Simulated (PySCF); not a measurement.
Compound: C₅H₇FO.
Cartesian coordinates in Å at the PBE0-D3(BJ)/def2-SVP level; atoms count from 1:
```
atom  x, y, z in Å
C1     2.0946   -0.4461   -0.3654
C2     0.6641   -0.1411   -0.1315
C3    -0.1142    0.8488   -0.6052
C4    -1.4419    0.7564    0.0621
F5    -1.6017    1.7463    1.0269
C6    -1.3475   -0.6221    0.7119
O7     0.0270   -0.9930    0.7042
H8     2.2096   -1.4562   -0.7880
H9     2.5470    0.2858   -1.0452
H10    2.6386   -0.4314    0.5920
H11    0.2011    1.6463   -1.2743
H12   -2.3111    0.8445   -0.6100
H13   -1.9108   -1.3749    0.1367
H14   -1.7162   -0.6005    1.7469
```

Method: PySCF, PBE0-D3(BJ)/def2-SVP geometry optimisation, gas phase.

Masses are those of the commonest isotopes; rigid-rotor values at the optimised geometry. The values belong to one conformer with, in the numbering `[CH3:1][C:2]1=[CH:3][C@H:4]([F:5])[CH2:6][O:7]1`, C2–C3–C4–F5 105°, C3–C4–C6–O7 16°, C4–C6–O7–C2 -14°, C1–C2–O7–C6 -175°.

What are A, B and C (cm⁻¹)?

Ia = 91.52, Ib = 245.20, Ic = 296.61 u·Å²; 505379 MHz·u·Å²/I gives 5522, 2061 and 1704 MHz, that is A = 0.18420, B = 0.06875, C = 0.05683 cm⁻¹.

What kind of rotor is it?

An asymmetric top: κ = (2 × 2061 − 5522 − 1704)/(5522 − 1704) = -0.81.

Is it planar, by Δ = Ic − Ia − Ib?

Not planar: Δ = Ic − Ia − Ib = -40.11 u·Å². For a rigid frame Δ = −2 Σ m c², so Σ m c² = 20.06 u·Å² lies off the ab plane: 6.00 from hydrogen and 14.06 from heavier atoms. The atom farthest from that plane is 1.39 Å away.

Give the other two planar moments, Paa and Pbb, and the rms extents of the mass along the axes.

Paa = Σ m a² = (Ib + Ic − Ia)/2 = 225.15 and Pbb = Σ m b² = (Ia + Ic − Ib)/2 = 71.46 u·Å². With the mass M = 102.05 u, the rms extents √(P/M) along a, b and c are 1.49, 0.84, 0.44 Å.

Where do the levels up to J = 3 lie, in MHz?

Above 0(0,0):
J = 1: 1(0,1) 3765, 1(1,1) 7226, 1(1,0) 7583
J = 2: 2(0,2) 11269, 2(1,2) 14399, 2(1,1) 15470, 2(2,1) 25854, 2(2,0) 25880
J = 3: 3(0,3) 22459, 3(1,3) 25142, 3(1,2) 27284, 3(2,2) 37149, 3(2,1) 37279, 3(3,1) 55364, 3(3,0) 55365

Which types of transition are allowed, and where do some lines up to J = 5 fall?

The dipole components are |μa| = 1.21 D, |μb| = 0.26 D, |μc| = 1.32 D. Intensities carry the squares of the components, which stand as 0.84 : 0.04 : 1.00 (a : b : c). Some lines, for components of 0.1 D or more:

```json
{"type": "a", "branch": "Q", "J(Ka,Kc)": "1(1,0) ← 1(1,1)", "MHz": "357", "lower level (cm⁻¹)": "0.241"}
{"type": "c", "branch": "Q", "J(Ka,Kc)": "4(1,4) ← 4(0,4)", "MHz": "2174", "lower level (cm⁻¹)": "1.243"}
{"type": "b", "branch": "Q", "J(Ka,Kc)": "3(1,2) ← 3(0,3)", "MHz": "4825", "lower level (cm⁻¹)": "0.749"}
{"type": "b", "branch": "Q", "J(Ka,Kc)": "4(1,3) ← 4(0,4)", "MHz": "5737", "lower level (cm⁻¹)": "1.243"}
{"type": "b", "branch": "Q", "J(Ka,Kc)": "4(2,2) ← 4(1,3)", "MHz": "9571", "lower level (cm⁻¹)": "1.434"}
{"type": "b", "branch": "R", "J(Ka,Kc)": "5(1,4) ← 4(2,3)", "MHz": "10403", "lower level (cm⁻¹)": "1.741"}
{"type": "b", "branch": "R", "J(Ka,Kc)": "3(1,3) ← 2(0,2)", "MHz": "13873", "lower level (cm⁻¹)": "0.376"}
{"type": "a", "branch": "R", "J(Ka,Kc)": "4(0,4) ← 3(0,3)", "MHz": "14805", "lower level (cm⁻¹)": "0.749"}
{"type": "a", "branch": "R", "J(Ka,Kc)": "5(1,5) ← 4(1,4)", "MHz": "17829", "lower level (cm⁻¹)": "1.316"}
{"type": "c", "branch": "R", "J(Ka,Kc)": "2(2,0) ← 1(1,0)", "MHz": "18297", "lower level (cm⁻¹)": "0.253"}
{"type": "a", "branch": "R", "J(Ka,Kc)": "5(4,1) ← 4(4,0)", "MHz": "18883", "lower level (cm⁻¹)": "3.199"}
{"type": "b", "branch": "Q", "J(Ka,Kc)": "5(4,2) ← 5(3,3)", "MHz": "25414", "lower level (cm⁻¹)": "2.981"}
{"type": "b", "branch": "Q", "J(Ka,Kc)": "4(4,1) ← 4(3,2)", "MHz": "25434", "lower level (cm⁻¹)": "2.351"}
{"type": "c", "branch": "R", "J(Ka,Kc)": "4(2,3) ← 3(1,3)", "MHz": "27046", "lower level (cm⁻¹)": "0.839"}
{"type": "c", "branch": "R", "J(Ka,Kc)": "5(3,3) ← 4(2,3)", "MHz": "37187", "lower level (cm⁻¹)": "1.741"}
```

No PBE0-D3(BJ)/def2-SVP frequencies stand behind this structure, so it isn't proved a minimum. Zero-point vibration and centrifugal distortion are left out. A rigid rotor knows nothing of internal rotation, which can split or shift real lines.

Time: 61 s. Hardware: one thread, Arm Neoverse V1 (shared host). That covers the optimisation of the geometry.
